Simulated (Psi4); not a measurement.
Br$_{4}$Ta, charge +1, singlet, at a GFN2-xTB geometry (such geometries of metal compounds can be far from the true shape) (the multiplicity is a formal guess) (core potentials on Ta); HF/def2-SV(P) in Psi4.

This input is right and runs as meant.

The Psi4 input:
```
memory 2 GB

molecule mol {
1 1
Ta    0.000000    0.000000   -0.000000
Br    1.897817   -0.590202   -1.312608
Br    0.663194    0.289880    2.269169
Br   -0.931896    2.032515   -0.820632
Br   -1.629115   -1.732193   -0.135929
}

set {
  basis def2-sv(p)
  reference rhf
}

energy('scf')
print_variables()
```

It converges to -10344.71873 Eh.

Edit:
```diff
+units bohr
 }
```

Task: What does the program do after this edit?

Result: Units bohr was typed over coordinates in ångström. The run ends without an error, but with the wrong result: -10332.87513 Eh against -10344.71873 Eh for the correct input (11.84 Eh). Signs: nuclear repulsion 2653.85 Eh in place of 1404.35 Eh.

Edit:
```diff
 set {
-  basis def2-sv(p)
+  basis 6-311g**
   reference rhf
```

Task: What happens when this is run?

Result: 6-311G** has no functions for one of the elements. The program stops before any SCF cycle: `psi4.driver.qcdb.exceptions.BasisSetNotFound: BasisSet::construct: Unable to find a basis set for atom 1 for key BASIS among:`.

Edit:
```diff
   reference rhf
+  frozen_core df
 }
```

Task: What happens when this is run?

Result: An option was typed that Psi4 doesn't have. The program stops before any SCF cycle: `Fatal Error: FROZEN_CORE is not a valid option.`.

Edit:
```diff
 1 1
-Ta    0.000000    0.000000   -0.000000
-Br    1.897817   -0.590202   -1.312608
-Br    0.663194    0.289880    2.269169
-Br   -0.931896    2.032515   -0.820632
-Br   -1.629115   -1.732193   -0.135929
+Ta    0.00000000    0.00000000   -0.00000000
+Br    1.89781657   -0.59020244   -1.31260751
+Br    0.66319439    0.28988047    2.26916894
+Br   -0.93189604    2.03251509   -0.82063227
+Bn   -1.62911492   -1.73219311   -0.13592916
 }
```

Task: Predict the outcome of the edited job.

Result: The element symbol of atom 5 was typed as Bn. The program stops before any SCF cycle: `qcelemental.exceptions.NotAnElementError: Bn`.
